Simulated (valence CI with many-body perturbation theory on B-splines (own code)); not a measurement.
## Bk²⁵⁺: one-electron terms

Calculated by valence CI with perturbative core correlation (CI+MBPT): four valence electrons over a frozen Dirac-Fock core [Xe] 4f14, a basis of 7 s, 7 p, 8 d, 6 f, 4 g, 1 h functions for each j, with the one-electron correlation potential Σ1 (screened to all orders), the two-electron term Σ2, the three-electron term Σ3, Breit, model QED; selected single and double excitations, second order for the rest, scaled by the run's own slope (own B-spline code, finite nucleus).

No measured levels were compared; by estimate terms of the open shell hold to 2 to 4 % of their energy, and close levels can change places. Excitations out of the core, of the other parity, are not computed and may begin above about 90.3 eV (a cautious bound); beyond it only levels of the ground parity were kept, without lifetimes.

These are the spectroscopic orbitals of the CI (the correlating ones are not listed), shaped by the core and the other valence electrons. h is the expectation value of the core's Dirac-Fock operator, without the valence repulsion; Σ1 is computed up to l = 3 at one energy for each symmetry, that of its lowest orbital but kept below the first core excitation, so for empty shells it is not the orbital's own correlation shift; Breit and QED include the response of the core.

```
Orbital  h (hartree)  Σ1 (cm⁻¹)  Breit (cm⁻¹)  QED (cm⁻¹)  ⟨r⟩ (bohr)
  6s1/2      -22.647     -14695          3327        2807       1.019
  7s1/2      -14.769      -5676          1746        1468       1.563
  8s1/2      -10.426      -2946          1012         864       2.221
  6p1/2      -21.305     -13678          5031         294       1.057
  7p1/2      -14.044      -5643          2711         161       1.615
  8p1/2      -9.9884      -3004          1582        96.9       2.291
  6p3/2       -19.86     -10087          2291         415       1.140
  7p3/2      -13.273      -4495          1283         234       1.713
  8p3/2      -9.5245      -2477           904         143       2.406
  5d3/2      -29.394     -19423          4218        -610      0.6893
  6d3/2      -17.752      -8676          1849        -194       1.207
  7d3/2      -12.098      -4286          1022        -103       1.821
  5d5/2      -28.789     -17976          2336        -309      0.7065
  6d5/2      -17.477      -8556          1104       -76.2       1.228
  7d5/2      -11.946      -4261           637       -39.0       1.845
  5f5/2      -23.261     -32274           495        -475      0.7737
  6f5/2      -14.946      -9328           341        -187       1.347
  5f7/2       -23.12     -28369          -289        -370      0.7808
  6f7/2      -14.873      -8863         -23.9        -141       1.355
  5g7/2       -18.11                     -451        -201      0.8755
  5g9/2      -18.102                     -675        -182      0.8770
```

Among the shells of the start configuration 5d4, Σ1 is largest in size for 5d3/2, where it is 0.30 % of h.

Lowest root of each symmetry, sizes in configuration state functions:

```
J  Parity  Roots  Reference  Variational  Second order  Change by selected CI (cm⁻¹)  Change by second order (cm⁻¹)
0    even      7         66         8545         62721                         -4174                             -2
1    even      8        151        17945        177784                         -3274                             -5
2    even     13        234        26719        257361                         -3786                             -7
3    even     10        247        27349        284068                         -3964                             -8
4    even     10        243        26001        317501                         -3904                             -8
5    even      4        187        20776        220995                         -3380                            -10
6    even      3        138        14876        164674                         -3534                            -10
0     odd      5         22        11254         36048                         -7811                             -4
1     odd     11         63        29188        131828                        -11405                             -6
2     odd     18         89        31997        191419                         -7418                            -15
3     odd     18         94        31981        258554                         -7503                            -22
4     odd     17         83        31559        264473                         -7114                            -22
5     odd     14         62        31982        220055                         -7160                            -18
6     odd     11         38        31908        201142                         -6408                            -10
7     odd      7         19        26298        155140                         -6960                             -7
8     odd      4          7        16698        102063                         -6969                             -5
9     odd      1          1         6857         68926                         -7735                             -7
```

The run behind this needed 3.9 min of wall time on one thread of Intel Xeon at 2.3 GHz. The host was shared with other jobs, which can slow a run.
